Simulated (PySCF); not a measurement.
## C₆ coefficients of unlike pairs at BP86

Calculated with PySCF 2.14 from the dipole response of each species, C₆(A,B) = (3/π) ∫ α_A(iu) α_B(iu) du, in atomic units, from isotropic polarisabilities. For ions this is the dispersion term alone; charge-induced terms of lower order in 1/R come first.

| species | configuration | basis | relativity | α (bohr³) | C₆ (like pair) |
| --- | --- | --- | --- | --- | --- |
| N | [He] 2s2 2p3 (4S) | dyall-acv3z (15s9p4d2f) | none | 8.098 | 28.02 |
| Te | [Kr] 4d10 5s2 5p4 (3P) | aug-cc-pwCVDZ-PP with ECP28MDF (6s5p4d1f) | core potential | 39.51 | 439.3 |
| Mo²⁺ | [Kr] 4d4 (5D) | aug-cc-pVTZ-DK (9s8p6d3f2g) | spin-free X2C | 10.61 | 56.72 |
| Rn³⁺ | [Xe] 4f14 5d10 6s2 6p3 (4S) | aug-cc-pV5Z-PP with ECP60MDF (8s8p6d4f3g2h) | core potential | 11.04 | 78.86 |

**Question.** Estimate C₆ for Rn³⁺ with N.

**Answer.** The integral gives 46.11. The combination rule 2 C_A C_B / (C_A α_B/α_A + C_B α_A/α_B) gives 46.01 and the geometric mean 47.00.

No spin-orbit coupling is included, so Rn³⁺, close to jj coupling, stand for model states.

The other pairs:

| pair | C₆ |
| --- | --- |
| Mo²⁺, Te | 150.7 |
| Rn³⁺, Te | 173.4 |
| Mo²⁺, N | 39.53 |
| Te, N | 108.8 |
| Rn³⁺, Mo²⁺ | 66.67 |
